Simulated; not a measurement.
A set of 12 reactions (ligand exchange), with CCSD(T)/CBS values in kJ/mol:

```tsv
reaction	ΔE
`[CH3][AlH][SH]` + `O[SiH2][SiH3]` → `[CH3][AlH][O][SiH2][SiH3]` + H₂S	-45.6
`[OH][Hf]([OH])([OH])[Cl]` + H₂S → `[OH][Hf]([OH])([OH])[SH]` + HCl	71.2
`[AlH2][O][SnH2][SiH3]` + HCl → `[SiH3][SnH2][Cl]` + `[OH][AlH2]`	-61.5
`BBC(F)C=C` + `C[SiH](O)F` → `BBO[SiH](C)F` + `C=CCF`	-119.1
`C[O][Ge][NH2]` + HCl → `C[O][Ge][Cl]` + NH₃	-67.9
`BOB(N)Cl` + `FC1N[SiH2]1` → `BN1[SiH2]C1F` + `NB(O)Cl`	-12.5
`[BH2][GaH][CH2][SiH2]F` + `CCO` → `[BH2][GaH][O]CC` + `C[SiH2]F`	-63.1
`[F][Hf]([F])([F])[Cl]` + HBr → `[F][Hf]([F])([Cl])[Br]` + H–F	12.2
`C[O][Al]([OH])[F]` + H₂S → `[OH][Al]([F])[SH]` + CH₃OH	18.9
`OC[SiH2][SeH]` + HCl → `Cl[SiH2][SeH]` + CH₃OH	-107.4
`[F][Ga]([Cl])[Cl]` + `N=C=O` → `O=C=[N][Ga]([Cl])[Cl]` + H–F	-5.4
`O[SiH2]B(F)F` + `[SH][GeH3]` → `O[SiH2][S][GeH3]` + `FBF`	-107.3
```

Computed with an electronic-structure code on PBE0-D4/def2-TZVP structures; ΔE is electronic, products minus reactants. CCSD(T)/CBS is the MP2 limit (def2-TZVPP, def2-QZVPP) plus CCSD(T) − MP2 in def2-TZVPP, frozen cores. This one scheme is used for every species. Functionals use def2-TZVPP. def2 core potentials past Kr. For Br, Ga, Ge, Hf, Se, Sn outer-core shells are correlated without core-valence functions, which leaves a few kJ/mol of doubt a bond. Scalar relativity is left out up to krypton. One conformer a species, not always the lowest.

(1) Give the mean, mean absolute and largest difference (level minus CCSD(T)/CBS, kJ/mol) for: PBE-D4, r2SCAN-D4, PBE0-D4, ωB97M-V, B2PLYP, r2SCAN, PBE0, HF/def2-TZVPP, CCSD/def2-TZVPP, CCSD(T)/def2-TZVPP, MP2/def2-QZVPP, SCS-MP2/def2-QZVPP, MP2/CBS(def2), CCSD/CBS(def2). (Best estimate.)

The largest T1 diagnostic in the set is 0.018, for `N=C=O` (customary mark 0.02).

CCSD(T)/CBS is a level of theory with its own doubt, and the functionals carry their triple-zeta basis error, so these figures describe this set and don't rank the functionals.

Results:

(1) Computed: 
```json
{"level": "PBE-D4", "mean": "4.1", "mean absolute": "8.9", "largest": "15.1"}
{"level": "r2SCAN-D4", "mean": "2.9", "mean absolute": "5.1", "largest": "16.5"}
{"level": "PBE0-D4", "mean": "1.5", "mean absolute": "5.8", "largest": "8.6"}
{"level": "ωB97M-V", "mean": "2.3", "mean absolute": "3.9", "largest": "11.9"}
{"level": "B2PLYP", "mean": "0.9", "mean absolute": "5.3", "largest": "13.0"}
{"level": "r2SCAN", "mean": "3.0", "mean absolute": "5.6", "largest": "18.0"}
{"level": "PBE0", "mean": "2.0", "mean absolute": "6.7", "largest": "13.0"}
{"level": "HF/def2-TZVPP", "mean": "-4.3", "mean absolute": "11.9", "largest": "-31.1"}
{"level": "CCSD/def2-TZVPP", "mean": "1.1", "mean absolute": "4.0", "largest": "-6.3"}
{"level": "CCSD(T)/def2-TZVPP", "mean": "1.4", "mean absolute": "3.1", "largest": "4.9"}
{"level": "MP2/def2-QZVPP", "mean": "-1.9", "mean absolute": "2.8", "largest": "-11.2"}
{"level": "SCS-MP2/def2-QZVPP", "mean": "-1.1", "mean absolute": "3.6", "largest": "-9.5"}
{"level": "MP2/CBS(def2)", "mean": "-2.6", "mean absolute": "3.5", "largest": "-12.8"}
{"level": "CCSD/CBS(def2)", "mean": "-0.3", "mean absolute": "1.9", "largest": "-4.3"}
```

Wall times of runs on species here (2 to 14 atoms): PBE-D4/def2-TZVPP single point (41 runs), 0.2 to 7.5 s each on 2 to 4 threads, plus one NVIDIA H100 GPU for one of the runs; r2SCAN-D4/def2-TZVPP single point (41 runs), 0.45 to 9.5 s each on 2 to 4 threads, plus one NVIDIA H100 GPU for one of the runs; wB97M-V/def2-TZVPP single point (41 runs), 0.55 to 24 s each on 2 to 4 threads, plus one NVIDIA H100 GPU for one of the runs; CCSD(T)/def2-QZVPP single point (13 runs), 0.75 to 87 s each on 2 threads, plus one NVIDIA H100 GPU for 4 of the runs; PBE0-D4/def2-TZVP relaxation (41 runs), 0.6 s to 2.2 min each on 2 to 4 threads, plus one NVIDIA H100 GPU for one of the runs; PBE0-D4/def2-TZVP vibrational analysis (35 runs), 1.2 s to 4.2 min each on 2 to 4 threads. They ran on various AMD EPYC, Arm Neoverse and Intel Xeon processors (where recorded). Some hosts and some GPUs were shared with other jobs. The program was a development build.
